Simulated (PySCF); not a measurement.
C3H5, charge +1, singlet, geometry from GFN2-xTB (a state made from the parent by changing its charge), with bond 4-1 at 3.0 times its length; HF/STO-3G in PySCF.

PySCF was given this input:
```python
from pyscf import gto, scf

mol = gto.M(
    atom='''
C    -0.69578971    0.49112172   -0.86544132
C     0.08060792   -0.42817460   -0.19409622
C     0.62606567   -0.12076032    1.03333018
H    -2.00546353   -0.18868635   -3.76632909
H    -0.89805254    1.47384322   -0.45108347
H     0.26404721   -1.40257071   -0.63580060
H     1.23943974   -0.83337271    1.57453633
H     0.46160994    0.84446042    1.50199580
''',
    basis='sto-3g',
    charge=1,
    verbose=4,
)

mf = scf.RHF(mol)
mf.kernel()
mo_i, mo_e, stable_i, stable_e = mf.stability(internal=True, external=True, return_status=True, nroots=6, tol=1e-6)
print('internally stable:', stable_i, ' externally stable:', stable_e)
if not stable_e:
    umf = mf.to_uhf() if not hasattr(mf, 'xc') else mf.to_uks()
    umf.scf_summary = {}
    umf.kernel(umf.make_rdm1(mo_e, umf.mo_occ))
```

It wrote (shortened):

```
PySCF version 2.14.0

[INPUT] verbose = 4
[INPUT] num. atoms = 8
[INPUT] num. electrons = 22
[INPUT] charge = 1
[INPUT] spin (= nelec alpha-beta = 2S) = 0
[INPUT] symmetry False subgroup None
[INPUT] Mole.unit = angstrom
[INPUT] Symbol           X                Y                Z      unit          X                Y                Z       unit  Magmom
[INPUT]  1 C     -0.695789710000   0.491121720000  -0.865441320000 AA   -1.314851992191   0.928085544625  -1.635447071682 Bohr   0.0
[INPUT]  2 C      0.080607920000  -0.428174600000  -0.194096220000 AA    0.152326892271  -0.809132727495  -0.366788697613 Bohr   0.0
[INPUT]  3 C      0.626065670000  -0.120760320000   1.033330180000 AA    1.183092652292  -0.228203931515   1.952711036448 Bohr   0.0
[INPUT]  4 H     -2.005463530000  -0.188686350000  -3.766329090000 AA   -3.789776824503  -0.356565524944  -7.117330475082 Bohr   0.0
[INPUT]  5 H     -0.898052540000   1.473843220000  -0.451083470000 AA   -1.697073346070   2.785160036347  -0.852424217618 Bohr   0.0
[INPUT]  6 H      0.264047210000  -1.402570710000  -0.635800600000 AA    0.498976910856  -2.650474512237  -1.201489003834 Bohr   0.0
[INPUT]  7 H      1.239439740000  -0.833372710000   1.574536330000 AA    2.342201656502  -1.574846181587   2.975442436878 Bohr   0.0
[INPUT]  8 H      0.461609940000   0.844460420000   1.501995800000 AA    0.872316362977   1.595798916835   2.838360702247 Bohr   0.0

nuclear repulsion = 61.9949736351281
number of shells = 14
number of NR pGTOs = 60
number of NR cGTOs = 20
basis = sto-3g
ecp = {}

******** <class 'pyscf.scf.hf.RHF'> ********
method = RHF
initial guess = minao
damping factor = 0
level_shift factor = 0
DIIS = <class 'pyscf.scf.diis.CDIIS'>
diis_start_cycle = 1
diis_space = 8
diis_damp = 0
SCF conv_tol = 1e-09
SCF conv_tol_grad = None
SCF max_cycles = 50
direct_scf = True
direct_scf_tol = 1e-13
Set gradient conv threshold to 3.16228e-05
Initial guess from minao.
init E= -114.990315362917
cycle= 1 E= -114.06886383417  delta_E= 0.921  |g|= 0.597  |ddm|= 3.37
cycle= 2 E= -114.222743414989  delta_E= -0.154  |g|= 0.566  |ddm|= 2.54
cycle= 3 E= -114.386644880435  delta_E= -0.164  |g|= 0.175  |ddm|= 0.862
cycle= 4 E= -114.411396952509  delta_E= -0.0248  |g|= 0.0426  |ddm|= 0.447
cycle= 5 E= -114.412663196249  delta_E= -0.00127  |g|= 0.0233  |ddm|= 0.165
cycle= 6 E= -114.412874817504  delta_E= -0.000212  |g|= 0.0111  |ddm|= 0.0246
cycle= 7 E= -114.412954091347  delta_E= -7.93e-05  |g|= 0.00156  |ddm|= 0.0269
cycle= 8 E= -114.412953504637  delta_E= 5.87e-07  |g|= 0.00198  |ddm|= 0.0061
cycle= 9 E= -114.412956167298  delta_E= -2.66e-06  |g|= 0.000124  |ddm|= 0.00469
cycle= 10 E= -114.412956180103  delta_E= -1.28e-08  |g|= 3.33e-05  |ddm|= 0.000362
cycle= 11 E= -114.412956180942  delta_E= -8.39e-10  |g|= 5.91e-06  |ddm|= 0.0001
Extra cycle  E= -114.41295618096  delta_E= -1.74e-11  |g|= 2.95e-06  |ddm|= 1.35e-05
converged SCF energy = -114.41295618096
rhf_internal: lowest eigs of H = [0.29875559 0.60929952 0.93804074 1.05191989 1.1644027  1.28682525]
<class 'pyscf.scf.hf.RHF'> wavefunction is stable in the internal stability analysis
rhf_real2complex: lowest eigs of H = [0.02444023 0.02653919 0.15056499 0.21628232 0.25074975 0.27011931]
<class 'pyscf.scf.hf.RHF'> wavefunction is stable in the real -> complex stability analysis
rhf_external: lowest eigs of H = [-0.40371384 -0.03416572 -0.02632351  0.14329882  0.1969958   0.23094859]
<class 'pyscf.scf.hf.RHF'> wavefunction has an RHF/RKS -> UHF/UKS instability
internally stable: True  externally stable: False

******** <class 'pyscf.scf.uhf.UHF'> ********
method = UHF
initial guess = minao
damping factor = 0
level_shift factor = 0
DIIS = <class 'pyscf.scf.diis.CDIIS'>
diis_start_cycle = 1
diis_space = 8
diis_damp = 0
SCF conv_tol = 1e-09
SCF conv_tol_grad = None
SCF max_cycles = 50
direct_scf = True
direct_scf_tol = 1e-13
number electrons alpha = 11  beta = 11
Set gradient conv threshold to 3.16228e-05
init E= -114.392131888678
cycle= 1 E= -114.425657975972  delta_E= -0.0335  |g|= 0.139  |ddm|= 0.414
cycle= 2 E= -114.533384627347  delta_E= -0.108  |g|= 0.142  |ddm|= 0.56
cycle= 3 E= -114.579306247998  delta_E= -0.0459  |g|= 0.11  |ddm|= 0.287
cycle= 4 E= -114.615832149672  delta_E= -0.0365  |g|= 0.0525  |ddm|= 0.479
cycle= 5 E= -114.618022190487  delta_E= -0.00219  |g|= 0.0185  |ddm|= 0.0664
cycle= 6 E= -114.619213534906  delta_E= -0.00119  |g|= 0.0148  |ddm|= 0.0577
cycle= 7 E= -114.620458960049  delta_E= -0.00125  |g|= 0.0139  |ddm|= 0.0596
cycle= 8 E= -114.620983627214  delta_E= -0.000525  |g|= 0.0139  |ddm|= 0.0247
cycle= 9 E= -114.620230518269  delta_E= 0.000753  |g|= 0.0139  |ddm|= 0.0354
cycle= 10 E= -114.618243160396  delta_E= 0.00199  |g|= 0.0134  |ddm|= 0.0984
cycle= 11 E= -114.618744109862  delta_E= -0.000501  |g|= 0.0135  |ddm|= 0.0277
cycle= 12 E= -114.602605768875  delta_E= 0.0161  |g|= 0.091  |ddm|= 0.684
cycle= 13 E= -114.614632621365  delta_E= -0.012  |g|= 0.0275  |ddm|= 0.479
cycle= 14 E= -114.616590498319  delta_E= -0.00196  |g|= 0.0227  |ddm|= 0.113
cycle= 15 E= -114.61534317371  delta_E= 0.00125  |g|= 0.0273  |ddm|= 0.0669
cycle= 16 E= -114.617091090743  delta_E= -0.00175  |g|= 0.025  |ddm|= 0.099
cycle= 17 E= -114.61258381303  delta_E= 0.00451  |g|= 0.0302  |ddm|= 0.299
cycle= 18 E= -114.613696195203  delta_E= -0.00111  |g|= 0.0149  |ddm|= 0.0596
cycle= 19 E= -114.612755929383  delta_E= 0.00094  |g|= 0.018  |ddm|= 0.073
cycle= 20 E= -114.613525695991  delta_E= -0.00077  |g|= 0.0187  |ddm|= 0.0673
cycle= 21 E= -114.612616400179  delta_E= 0.000909  |g|= 0.0298  |ddm|= 0.0487
cycle= 22 E= -114.608504061302  delta_E= 0.00411  |g|= 0.0395  |ddm|= 0.265
cycle= 23 E= -114.613576159923  delta_E= -0.00507  |g|= 0.019  |ddm|= 0.312
cycle= 24 E= -114.613161949265  delta_E= 0.000414  |g|= 0.0167  |ddm|= 0.0401
cycle= 25 E= -114.616063661304  delta_E= -0.0029  |g|= 0.0183  |ddm|= 0.215
cycle= 26 E= -114.612134701743  delta_E= 0.00393  |g|= 0.0174  |ddm|= 0.299
cycle= 27 E= -114.612306719879  delta_E= -0.000172  |g|= 0.0171  |ddm|= 0.0136
cycle= 28 E= -114.612188225991  delta_E= 0.000118  |g|= 0.0183  |ddm|= 0.00753
cycle= 29 E= -114.610030970722  delta_E= 0.00216  |g|= 0.0237  |ddm|= 0.146
cycle= 30 E= -114.612446539739  delta_E= -0.00242  |g|= 0.0149  |ddm|= 0.161
cycle= 31 E= -114.612301079074  delta_E= 0.000145  |g|= 0.0153  |ddm|= 0.0116
cycle= 32 E= -114.610227358951  delta_E= 0.00207  |g|= 0.0218  |ddm|= 0.141
cycle= 33 E= -114.611393773638  delta_E= -0.00117  |g|= 0.018  |ddm|= 0.074
cycle= 34 E= -114.613342869643  delta_E= -0.00195  |g|= 0.0118  |ddm|= 0.15
cycle= 35 E= -114.611147068219  delta_E= 0.0022  |g|= 0.0153  |ddm|= 0.173
cycle= 36 E= -114.613385278216  delta_E= -0.00224  |g|= 0.0122  |ddm|= 0.177
cycle= 37 E= -114.602500829199  delta_E= 0.0109  |g|= 0.0443  |ddm|= 0.491
cycle= 38 E= -114.606914759987  delta_E= -0.00441  |g|= 0.0283  |ddm|= 0.116
cycle= 39 E= -114.612053402109  delta_E= -0.00514  |g|= 0.0133  |ddm|= 0.27
cycle= 40 E= -114.612591921015  delta_E= -0.000539  |g|= 0.0114  |ddm|= 0.0419
cycle= 41 E= -114.610172801288  delta_E= 0.00242  |g|= 0.017  |ddm|= 0.171
cycle= 42 E= -114.61233359976  delta_E= -0.00216  |g|= 0.0107  |ddm|= 0.148
cycle= 43 E= -114.612898241989  delta_E= -0.000565  |g|= 0.0114  |ddm|= 0.0494
cycle= 44 E= -114.609094489762  delta_E= 0.0038  |g|= 0.0207  |ddm|= 0.252
cycle= 45 E= -114.612014305307  delta_E= -0.00292  |g|= 0.0126  |ddm|= 0.18
cycle= 46 E= -114.612112172139  delta_E= -9.79e-05  |g|= 0.0125  |ddm|= 0.00787
cycle= 47 E= -114.61190731676  delta_E= 0.000205  |g|= 0.0128  |ddm|= 0.0162
cycle= 48 E= -114.61386542666  delta_E= -0.00196  |g|= 0.0118  |ddm|= 0.162
cycle= 49 E= -114.600935513187  delta_E= 0.0129  |g|= 0.05  |ddm|= 0.557
cycle= 50 E= -114.609040487442  delta_E= -0.0081  |g|= 0.0245  |ddm|= 0.237
SCF not converged.
SCF energy = -114.609040487442 after 50 cycles  <S^2> = 1.2996469  2S+1 = 2.4896963
```

Convergence was not reached.
